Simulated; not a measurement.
All-electron atom: At+ in [Hg] 6p4.

Calculated with a radial shooting solver on a logarithmic mesh with Libxc functionals: scalar-relativistic Kohn-Sham, PBE, spin-polarised, spherical densities, finite nucleus; open shells are filled with parallel spins first (spin-orbit coupling, left out, can overturn this in heavy ions); Fermi nuclear charge, rms radius 5.5391 fm.

Energy parts (hartree):
part                       energy
total                 -22859.5768
kinetic                26096.9415
electron-nucleus      -57236.1069
Hartree                 8690.3674
exchange-correlation    -410.7788

Orbitals (lengths in bohr, moments of r in powers of bohr; <r^-3> diverges for s and p1/2):
| orbital | occ. | eigenvalue (hartree) | <r^2> | <r> | <r^-3> |
|---|---|---|---|---|---|
| 1s up | 1 | -3523.016 | 0.0003253 | 0.01529 | - |
| 1s down | 1 | -3523.015 | 0.0003253 | 0.01529 | - |
| 2s up | 1 | -639.0227 | 0.004911 | 0.06431 | - |
| 2s down | 1 | -639.0221 | 0.004911 | 0.06431 | - |
| 2p up | 3 | -543.7774 | 0.004236 | 0.05883 | 34170 |
| 2p down | 3 | -543.7764 | 0.004236 | 0.05883 | 34170 |
| 3s up | 1 | -156.1697 | 0.03151 | 0.1659 | - |
| 3s down | 1 | -156.1688 | 0.03151 | 0.1659 | - |
| 3p up | 3 | -129.1323 | 0.03294 | 0.1685 | 8038 |
| 3p down | 3 | -129.1313 | 0.03294 | 0.1685 | 8037 |
| 3d up | 5 | -102.7536 | 0.02731 | 0.1528 | 952.5 |
| 3d down | 5 | -102.7527 | 0.02731 | 0.1528 | 952.5 |
| 4s up | 1 | -37.03251 | 0.1489 | 0.3633 | - |
| 4s down | 1 | -37.03107 | 0.1489 | 0.3633 | - |
| 4p up | 3 | -28.17350 | 0.1713 | 0.3884 | 2018 |
| 4p down | 3 | -28.17197 | 0.1713 | 0.3884 | 2018 |
| 4d up | 5 | -18.29026 | 0.1903 | 0.4064 | 213.6 |
| 4d down | 5 | -18.28853 | 0.1903 | 0.4064 | 213.6 |
| 4f up | 7 | -7.47845 | 0.2071 | 0.4177 | 44.99 |
| 4f down | 7 | -7.47651 | 0.2071 | 0.4177 | 45.00 |
| 5s up | 1 | -7.17824 | 0.6961 | 0.7888 | - |
| 5s down | 1 | -7.17408 | 0.6961 | 0.7888 | - |
| 5p up | 3 | -4.62389 | 0.9013 | 0.8951 | 409.0 |
| 5p down | 3 | -4.61985 | 0.9002 | 0.8947 | 409.1 |
| 5d up | 5 | -1.78763 | 1.449 | 1.123 | 30.84 |
| 5d down | 5 | -1.77850 | 1.433 | 1.118 | 31.07 |
| 6s up | 1 | -1.04178 | 4.167 | 1.927 | - |
| 6s down | 1 | -0.99759 | 4.122 | 1.915 | - |
| 6p up | 3 | -0.55318 | 6.871 | 2.465 | 45.27 |
| 6p down | 1 | -0.50283 | 7.040 | 2.489 | 45.24 |

The highest occupied level is 6p down at -13.683 eV. The electron density at the nucleus is 3.807e+06 e/bohr^3 (large components only). Summed over all electrons, <r^2> = 63.85 bohr^2, which gives a Langevin (diamagnetic) susceptibility term of -50.6 x 10^-6 cm^3/mol. The spin density at the nucleus is -14.18 e/bohr^3 (1s -0.97, 2s 0.33, 3s 0.34, 4s 0.17, 5s 0.90, 6s -14.95). The density falls to 0.001 e/bohr^3 at r = 4.32 bohr.

The run behind this took 0.39 s of wall time on one thread (processor not recorded).
